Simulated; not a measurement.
Species: N2O (charge -1, doublet). 
Structure (B3LYP-D3(BJ)/def2-TZVP minimum search):
```xyz
3

N     -0.0270     0.1527    -1.1784
N      0.0610    -0.3325    -0.0951
O     -0.0297     0.1572     1.1143
```
Charge -1, spin multiplicity 2.

Basis-set convergence of Hartree-Fock and CCSD correlation energies (hartree) with the program. Cores are frozen in the correlated levels unless marked. Open shells are spin-unrestricted. Spin-orbit coupling is left out. Non-relativistic.

 The program attaches cautions to coupled-cluster runs of this state: large orbital response.

```csv
basis,functions,E(HF),"E(corr, CCSD)"
aug-cc-pVDZ,69,-183.69571,-0.54069
aug-cc-pVTZ,138,(withheld),(withheld)
```

Question: What belongs in the gaps?

Answer: 
- aug-cc-pVTZ, E(HF): -183.73373
- aug-cc-pVTZ, E(corr, CCSD): -0.64135
